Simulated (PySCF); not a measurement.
Mapped SMILES: `[OH:1][B:2]([OH:3])[GeH:4]1[CH2:5][CH2:6][CH2:7][CH2:8][CH2:9]1`. Hydrogens are named by the atom that carries them. Ha(C5), Ha(C6), Ha(C7), Ha(C8), Ha(C9) are cis to B2 on the ring; Hb(C5), Hb(C6), Hb(C7), Hb(C8), Hb(C9) are trans to B2 on the ring.

Geometry: PBE0-D3(BJ)/def2-SVP; GIAO absolute shieldings from PySCF, gas phase, non-relativistic, averaged over equivalent atoms.

At PBE0/pcSseg-1 (242 basis functions, 56 s wall time on 1 thread of an Arm Neoverse V1, shared host):
| atoms | σ (ppm) |
| --- | --- |
| O1/O3 | 188.0 |
| B2 | 67.6 |
| Ge4 | 1519.4 |
| C7 | 152.0 |
| C6/C8 | 157.0 |
| C5/C9 | 171.8 |
| H(Ge4) | 27.55 |
| H(O1)/H(O3) | 27.77 |
| Hb(C6)/Hb(C8) | 29.39 |
| Ha(C6)/Ha(C8) | 29.52 |
| Ha(C7) | 29.69 |
| Hb(C7) | 30.19 |
| Ha(C5)/Ha(C9) | 30.32 |
| Hb(C5)/Hb(C9) | 30.48 |

Question: Estimate the result of repeating the calculation with KT2/pcSseg-1.

Answer: 
| atoms | σ at KT2/pcSseg-1 | change |
| --- | --- | --- |
| O1/O3 | 181.2 | -6.8 |
| B2 | 71.3 | +3.7 |
| Ge4 | 1521.4 | +2.0 |
| C7 | 148.6 | -3.4 |
| C6/C8 | 153.0 | -4.0 |
| C5/C9 | 167.7 | -4.1 |
| H(Ge4) | 27.33 | -0.22 |
| H(O1)/H(O3) | 27.75 | -0.02 |
| Hb(C6)/Hb(C8) | 29.13 | -0.26 |
| Ha(C6)/Ha(C8) | 29.29 | -0.23 |
| Ha(C7) | 29.47 | -0.22 |
| Hb(C7) | 29.99 | -0.20 |
| Ha(C5)/Ha(C9) | 30.01 | -0.31 |
| Hb(C5)/Hb(C9) | 30.20 | -0.28 |

The largest change is at O1/O3 (oxygen bonded to B, H). Cost: 242 basis functions, 73 s wall time on 1 thread of an Arm Neoverse V1, shared host. The order of the carbon signals is the same at both levels.

Relativistic effects, spin–orbit coupling among them, are left out; they matter for Ge and for the light atoms bonded to it.
